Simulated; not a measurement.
Species: Np I. Configuration: [Rn] 5f4 7s2 7p1 (not the ground configuration).

Method: Dirac Kohn-Sham, PBE, spin-unpolarised, spherical densities, finite nucleus; open shells fill j = l - 1/2 first; Fermi nuclear charge, rms radius 5.7436 fm; computed with a radial shooting solver on a logarithmic mesh with Libxc functionals.

Energy parts (eV):
part                       energy
total                  -785321.80
kinetic                 965935.79
electron-nucleus      -2030268.77
Hartree                 292290.50
exchange-correlation    -13279.33

Orbitals (lengths in bohr, moments of r in powers of bohr; r(max) is where P^2 peaks):
orbital  occ.  eigenvalue (eV)      <r>    r(max)      <r^2>       <r^4>
1s1/2       2        -118736.6  0.01344  0.007972  0.0002542   1.853e-07
2s1/2       2        -22270.53  0.05562   0.04778   0.003737  0.00002500
2p1/2       2        -21506.49  0.04494   0.03397   0.002565  0.00001422
2p3/2       4        -17467.90  0.05531   0.04303   0.003729  0.00002735
3s1/2       2        -5643.855   0.1448    0.1349    0.02417   0.0008884
3p1/2       2        -5290.879   0.1359    0.1247    0.02167   0.0007507
3p3/2       4        -4357.753   0.1546    0.1427    0.02778    0.001208
3d3/2       4        -3792.023   0.1332    0.1097    0.02081   0.0007627
3d5/2       6        -3603.761   0.1387    0.1144    0.02244   0.0008736
4s1/2       2        -1449.258   0.3146    0.3001     0.1119     0.01794
4p1/2       2        -1288.617   0.3126    0.2958     0.1113     0.01819
4p3/2       4        -1044.022   0.3493    0.3305     0.1386     0.02800
4d3/2       4        -786.4756   0.3456    0.3181     0.1377     0.02922
4d5/2       6        -741.6200   0.3566    0.3281     0.1463     0.03290
4f5/2       6        -403.0187   0.3448    0.2784     0.1392     0.03449
4f7/2       8        -391.2201   0.3502    0.2827     0.1434     0.03653
5s1/2       2        -325.3986   0.6540    0.6220     0.4782      0.3205
5p1/2       2        -262.3671   0.6792    0.6391     0.5181      0.3830
5p3/2       4        -203.7630   0.7583    0.7110     0.6455      0.5953
5d3/2       4        -111.0234   0.8471    0.7666     0.8150       1.003
5d5/2       6        -102.3059   0.8751    0.7901     0.8698       1.145
5f5/2       4          -6.4968    1.381     1.012      2.368       13.06
5f7/2       0          -5.5304    1.426     1.032      2.543       15.57
6s1/2       2         -51.4997    1.440     1.322      2.315       7.684
6p1/2       2         -33.1317    1.606     1.439      2.898       12.46
6p3/2       4         -23.4907    1.843     1.633      3.826       22.05
7s1/2       2          -5.2853    3.860     3.353      16.79       429.5
7p1/2       1          -2.3101    4.967     4.175      28.12        1279
7p3/2       0          -1.5777    5.804     4.825      38.48        2412

The highest occupied level is 7p1/2 at -2.310 eV. The configuration is held as typed, so some empty levels lie below it. Summed over all electrons, <r^2> = 114.8 bohr^2, which gives a Langevin (diamagnetic) susceptibility term of -90.9 x 10^-6 cm^3/mol. The density falls to 0.001 e/bohr^3 at r = 5.57 bohr. The electron density at the nucleus is 6.755e+06 e/bohr^3.

Timing: the run behind this took 0.19 s (wall time) on one thread (processor not recorded).
